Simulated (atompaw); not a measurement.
**Building the PAW (atompaw) potential for radon (LDA (PW92), scalar-relativistic).**

radon, PAW, made with atompaw 4.2.0.5 (LDA (PW92), scalar-relativistic). Core [Kr] 4d10 4f14, reference 5s2 5p6 5d10 6s2 6p5.5 (charge +0.5). Waves: 5s (bound): rc 1.40 bohr; 6s (bound): rc 1.85 bohr; 5p (bound): rc 1.30 bohr; 6p (bound): rc 1.85 bohr; 5d (bound): rc 1.85 bohr; 5d channel at -2.5 Ry: rc 1.85 bohr. Local part: troulliermartins scheme with l = 3 at 0.5 Ry, radius 1.55 bohr. Core correction: smooth core density matched at 1.70 bohr. Augmentation charge: gaussian compensation charge, radius 1.50 bohr; PAW radius 1.85 bohr; waves and projectors: custom rrkj gramschmidtortho.

Q: Does this generation succeed?

A: No. atompaw 4.2.0.5 stopped with "atompaw: The overlap operator has at least one negative eigenvalue!": the overlap operator built from these waves and projectors is not positive definite.

The atompaw run behind this lasted 8.7 s of wall time on one thread (processor not recorded).
